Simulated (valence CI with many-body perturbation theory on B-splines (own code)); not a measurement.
E1 line list for Pa58+

Computed by valence CI with perturbative core correlation (CI+MBPT): five valence electrons over a frozen Dirac-Fock core [Ar] 3d10, radial functions for each j: 11 s, 11 p, 10 d, 8 f, 5 g, 2 h, with the one-electron correlation potential Σ1 (screened to all orders), the two-electron term Σ2, the three-electron term Σ3, Breit, model QED; selected single and double excitations, second order for the rest, scaled by the run's own slope (own B-spline code, finite nucleus).

No measured spectrum was set against this ion. As an estimate, large intervals hold to a few tenths of a per cent, small ones and those within an open d or f shell to about a per cent. Among the levels kept, up to 2000 cm⁻¹ of a level comes from second order outside the variational space, and about a tenth of that is noise between levels of different J, which matters for small intervals.

Lines 201 to 250 of 584 in falling wavelength, among levels below 1056.9 eV, chosen from the strongest by gf and those to the six lowest levels. Wavelengths and rates use the calculated energies. Electric multipoles are in the length gauge with retardation, E1 and E2 with the static RPA response of the core. Weak lines are less certain than strong ones. Lines between different terms over intervals too small for the method are left out, as are lines whose strength nearly cancels. The highest levels of a list are the least certain.

Levels are named by their leading jj configuration (3d3/2^4 stands for four electrons in 3d with j = 3/2), which in mixed levels can hold well under half, so a name can repeat and another be missing. Letters in brackets count levels of one name in rising energy.

| λ vac (Å) | Upper | Lower | A (s⁻¹) | log gf | Branch % |
| --- | --- | --- | --- | --- | --- |
| 43.50 | (4s 4p1/2^2 4d5/2^2) J=9/2 | (4s 4p1/2^2 4p3/2 4d5/2) J=7/2 [a] | 8.06e+11 | 0.36 | 47.0 |
| 43.45 | (4s^2 4p1/2 4d3/2 4d5/2) J=5/2 | (4s^2 4p1/2 4p3/2 4d3/2) J=3/2 [a] | 2.16e+11 | -0.43 | 28.5 |
| 43.43 | (4s 4p1/2 4p3/2^2 4d5/2) J=3/2 [b] | (4s 4p1/2 4p3/2^3) J=5/2 | 3.00e+11 | -0.47 | 10.7 |
| 43.37 | (4s 4p1/2^2 4d3/2 4d5/2) J=5/2 [a] | (4s 4p1/2^2 4p3/2 4d3/2) J=3/2 [a] | 3.05e+11 | -0.29 | 53.0 |
| 43.35 | (4s^2 4p1/2^2 4d5/2) J=5/2 | (4s^2 4p1/2^2 4p3/2) J=3/2 | 6.41e+11 | 0.03 | 100.0 |
| 43.33 | (4s 4p1/2^2 4p3/2 4d5/2) J=1/2 | (4s 4p1/2^2 4p3/2^2) J=1/2 | 7.49e+11 | -0.38 | 85.1 |
| 43.33 | (4s^2 4p1/2 4d3/2 4d5/2) J=3/2 [b] | (4s^2 4p1/2 4p3/2 4d3/2) J=1/2 [b] | 2.79e+11 | -0.50 | 3.9 |
| 43.31 | (4s^2 4p1/2 4p3/2 4d5/2) J=5/2 [a] | (4s^2 4p1/2 4p3/2^2) J=3/2 | 1.22e+11 | -0.69 | 26.7 |
| 43.31 | (4s^2 4p1/2 4d5/2^2) J=1/2 | (4s^2 4p1/2 4p3/2 4d5/2) J=1/2 | 4.05e+11 | -0.64 | 26.4 |
| 43.28 | (4s^2 4p1/2 4d3/2 4d5/2) J=5/2 | (4s^2 4p1/2 4p3/2 4d3/2) J=5/2 [a] | 3.43e+11 | -0.24 | 45.2 |
| 43.24 | (4s 4p1/2^2 4d3/2 4d5/2) J=5/2 [a] | (4s 4p1/2^2 4p3/2 4d3/2) J=5/2 [a] | 1.41e+11 | -0.62 | 24.5 |
| 43.21 | (4s 4p1/2^2 4d5/2^2) J=1/2 | (4s 4p1/2^2 4p3/2 4d5/2) J=1/2 | 3.90e+11 | -0.66 | 27.4 |
| 43.16 | (4s^2 4p1/2 4d3/2 4d5/2) J=3/2 [b] | (4s^2 4p1/2 4p3/2 4d3/2) J=3/2 [b] | 2.65e+11 | -0.53 | 3.7 |
| 43.11 | (4s 4p1/2 4p3/2^2 4d5/2) J=3/2 [d] | (4s 4p1/2 4p3/2^3) J=3/2 [b] | 4.46e+11 | -0.30 | 6.4 |
| 43.02 | (4s 4p1/2 4p3/2^2 4d5/2) J=1/2 [c] | (4s 4p1/2 4p3/2^3) J=3/2 [b] | 4.01e+11 | -0.65 | 7.6 |
| 43.02 | (4s^2 4p1/2 4d5/2^2) J=1/2 | (4s^2 4p1/2 4p3/2 4d5/2) J=3/2 [b] | 1.09e+12 | -0.22 | 71.1 |
| 43.00 | (4s 4p1/2 4p3/2^2 4d5/2) J=3/2 [a] | (4s 4p1/2 4p3/2^3) J=3/2 [a] | 3.63e+11 | -0.40 | 16.3 |
| 42.98 | (4s^2 4p1/2 4p3/2 4d5/2) J=3/2 [b] | (4s^2 4p1/2 4p3/2^2) J=1/2 | 6.92e+11 | -0.12 | 80.7 |
| 42.92 | (4s 4p1/2 4p3/2^2 4d5/2) J=3/2 [d] | (4s 4p1/2 4p3/2^3) J=1/2 | 1.05e+11 | -0.93 | 1.5 |
| 42.90 | (4s 4p1/2^2 4d5/2^2) J=5/2 | (4s 4p1/2^2 4p3/2 4d5/2) J=3/2 [a] | 1.28e+11 | -0.67 | 7.8 |
| 42.88 | (4s 4p1/2^2 4d3/2 4d5/2) J=3/2 [a] | (4s 4p1/2^2 4p3/2 4d3/2) J=1/2 [a] | 4.01e+11 | -0.35 | 55.0 |
| 42.87 | (4s^2 4p1/2 4d3/2 4d5/2) J=3/2 [a] | (4s^2 4p1/2 4p3/2 4d3/2) J=1/2 [a] | 2.04e+11 | -0.65 | 22.9 |
| 42.86 | (4s^2 4p1/2 4d3/2 4d5/2) J=3/2 [a] | (4s^2 4p1/2 4p3/2 4d3/2) J=3/2 [a] | 4.76e+11 | -0.28 | 53.3 |
| 42.83 | (4s 4p1/2 4p3/2^2 4d5/2) J=5/2 [c] | (4s 4p1/2 4p3/2^3) J=5/2 | 2.79e+11 | -0.34 | 8.3 |
| 42.83 | (4s 4p1/2^2 4d3/2 4d5/2) J=3/2 [a] | (4s 4p1/2^2 4p3/2 4d3/2) J=3/2 [a] | 2.11e+11 | -0.63 | 28.9 |
| 42.82 | (4s 4p1/2 4p3/2^2 4d5/2) J=1/2 [c] | (4s 4p1/2 4p3/2^3) J=1/2 | 5.21e+11 | -0.54 | 9.9 |
| 42.82 | (4s 4p1/2^2 4p3/2 4d5/2) J=3/2 [b] | (4s 4p1/2^2 4p3/2^2) J=1/2 | 5.69e+11 | -0.20 | 22.5 |
| 42.77 | (4s 4p1/2^2 4d5/2^2) J=7/2 | (4s 4p1/2^2 4p3/2 4d5/2) J=7/2 [b] | 2.50e+11 | -0.26 | 13.6 |
| 42.72 | (4s 4p1/2^2 4d5/2^2) J=5/2 | (4s 4p1/2^2 4p3/2 4d5/2) J=7/2 [a] | 1.06e+11 | -0.76 | 6.4 |
| 42.70 | (4s^2 4p1/2 4d3/2 4d5/2) J=3/2 [a] | (4s^2 4p1/2 4p3/2 4d3/2) J=5/2 [a] | 1.02e+11 | -0.95 | 11.4 |
| 42.69 | (4s^2 4p1/2 4p3/2 4d5/2) J=1/2 | (4s^2 4p1/2 4p3/2^2) J=1/2 | 9.37e+11 | -0.29 | 85.9 |
| 42.66 | (4s^2 4p3/2 4d3/2^2) J=3/2 [a] | (4s 4p1/2 4p3/2^3) J=3/2 [b] | 2.30e+11 | -0.60 | 2.1 |
| 42.63 | (4s 4p1/2^2 4p3/2 4d5/2) J=5/2 [b] | (4s 4p1/2^2 4p3/2^2) J=3/2 | 1.16e+12 | 0.28 | 40.8 |
| 42.61 | (4s^2 4p1/2 4p3/2 4f5/2) J=5/2 [c] | (4s^2 4p1/2 4p3/2 4d3/2) J=3/2 [b] | 6.30e+11 | 0.01 | 20.4 |
| 42.60 | (4s^2 4p1/2 4d3/2 4d5/2) J=1/2 | (4s^2 4p1/2 4p3/2 4d3/2) J=1/2 [a] | 6.87e+11 | -0.43 | 74.2 |
| 42.59 | (4s^2 4p1/2 4d3/2 4d5/2) J=1/2 | (4s^2 4p1/2 4p3/2 4d3/2) J=3/2 [a] | 1.95e+11 | -0.97 | 21.1 |
| 42.58 | (4s 4p1/2^2 4p3/2 4d5/2) J=7/2 [a] | (4s 4p1/2^2 4p3/2^2) J=5/2 | 7.08e+11 | 0.19 | 80.6 |
| 42.51 | (4s 4p1/2 4p3/2^2 4d5/2) J=5/2 [b] | (4s 4p1/2 4p3/2^3) J=3/2 [a] | 3.38e+11 | -0.26 | 11.2 |
| 42.48 | (4s 4p1/2 4p3/2^2 4d5/2) J=5/2 [d] | (4s 4p1/2 4p3/2^3) J=5/2 | 1.56e+11 | -0.60 | 7.3 |
| 42.41 | (4s 4p1/2^2 4p3/2 4d5/2) J=3/2 [a] | (4s 4p1/2^2 4p3/2^2) J=5/2 | 1.09e+11 | -0.93 | 15.0 |
| 42.39 | (4s^2 4p1/2 4p3/2 4f5/2) J=3/2 [b] | (4s^2 4p1/2 4p3/2 4d3/2) J=1/2 [b] | 3.79e+11 | -0.39 | 23.0 |
| 42.36 | (4s^2 4p1/2 4p3/2 4d5/2) J=5/2 [b] | (4s^2 4p1/2 4p3/2^2) J=5/2 | 2.51e+11 | -0.39 | 14.7 |
| 42.24 | (4s 4p1/2^2 4p3/2 4f5/2) J=3/2 [a] | (4s 4p1/2^2 4p3/2 4d3/2) J=3/2 [b] | 1.38e+11 | -0.83 | 14.9 |
| 42.17 | (4s^2 4p1/2 4p3/2 4f5/2) J=1/2 | (4s^2 4p1/2 4p3/2 4d3/2) J=1/2 [b] | 3.22e+11 | -0.77 | 57.6 |
| 42.13 | (4s^2 4p1/2 4p3/2 4d5/2) J=7/2 [b] | (4s^2 4p1/2 4p3/2^2) J=5/2 | 1.26e+12 | 0.43 | 100.0 |
| 41.91 | (4s^2 4p1/2 4d5/2^2) J=7/2 | (4s^2 4p1/2 4p3/2 4d5/2) J=5/2 [a] | 6.49e+10 | -0.86 | 3.1 |
| 41.90 | (4s 4p1/2 4p3/2^2 4d5/2) J=5/2 [f] | (4s 4p1/2 4p3/2^3) J=3/2 [b] | 1.52e+12 | 0.38 | 26.9 |
| 41.88 | (4s^2 4p1/2 4p3/2 4f7/2) J=7/2 [a] | (4s^2 4p1/2 4p3/2 4d3/2) J=5/2 [b] | 3.93e+11 | -0.08 | 29.2 |
| 41.85 | (4s 4p1/2^2 4d5/2^2) J=3/2 | (4s 4p1/2^2 4p3/2 4d5/2) J=3/2 [a] | 3.76e+11 | -0.40 | 25.8 |
| 41.79 | (4s^2 4p3/2^2 4d5/2) J=3/2 | (4s^2 4p3/2^3) J=3/2 | 1.42e+12 | 0.17 | 95.3 |

Task: How does gf follow from A for the line at 42.86 Å?

Result: gf = 1.4992 × (2J+1)_upper × A / σ², with σ = 2333121 cm⁻¹ and 2J+1 = 4: gf = 0.524.

The run behind this took 9.3 min (wall time) on one thread of Arm Neoverse N1. The host was shared with other jobs, which can slow a run.
